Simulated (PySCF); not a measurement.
**Absolute configuration from chiroptical data**

Computed with TDDFT CAM-B3LYP/aug-cc-pVDZ circular dichroism and optical rotation, one conformer, gas phase (PySCF 2.14.0). Geometry: GFN2-xTB.

Singlets 11 and 12 lie within 0.01 eV of each other, so their separate moments and overlaps can depend on how they mix.

Values for one enantiomer of C$_{4}$H$_{5}$Cl$_{3}$Si, R in 10⁻⁴⁰ esu² cm² (velocity form):
| λ (nm) | f | R |
| --- | --- | --- |
| 222 | 0.115 | +23.2 |
| 219 | 0.158 | -52.5 |
| 202 | 0.001 | +0.6 |
| 193 | 0.004 | -4.8 |
| 191 | 0.005 | -15.6 |
| 189 | 0.002 | +1.3 |
| 185 | 0.016 | -6.2 |
| 182 | 0.0006 | -2.6 |
| 180 | 0.006 | +10.3 |
| 173 | 0.003 | +3.4 |
| 172 | 0.028 | +20.2 |
| 172 | 0.011 | +11.8 |
| 168 | 0.023 | -8.5 |
| 166 | 0.002 | -1.1 |
| 165 | 0.011 | -11.5 |
| 162 | 0.036 | +58.2 |

[α] at 589.3 nm: -211 deg dm⁻¹ (g/mL)⁻¹ (origin-invariant length gauge).

Problem. Which structure gives these signs?
A. Cl/C=C1/C[C@H](Cl)[Si@@H]1Cl
B. Cl/C=C1/C[C@@H](Cl)[Si@H]1Cl

Solution. B. Its CIP labels in SMILES order are R, S; the other enantiomer gives every sign reversed.

The signs above follow by mirror symmetry from the run on the other enantiomer. Geometry of Cl/C=C1/C[C@H](Cl)[Si@@H]1Cl as run:
```xyz
13

Cl    1.066   -1.597   -2.756
C     0.238   -1.667   -1.251
C     0.139   -0.615   -0.456
C    -0.555   -0.529    0.884
C    -0.240    0.944    1.209
Cl   -1.712    1.929    1.442
Si    0.701    1.192   -0.472
Cl   -0.155    2.406   -1.800
H    -0.181   -2.640   -1.032
H    -1.625   -0.715    0.803
H    -0.143   -1.221    1.619
H     0.336    1.062    2.124
H     2.127    1.452   -0.334
```

The PySCF run behind this (13 atoms in its input) took 3.9 min (wall time) on one thread of Arm Neoverse V1, with a peak memory of 1.2 GiB. The host was shared with other jobs, which can slow a run.
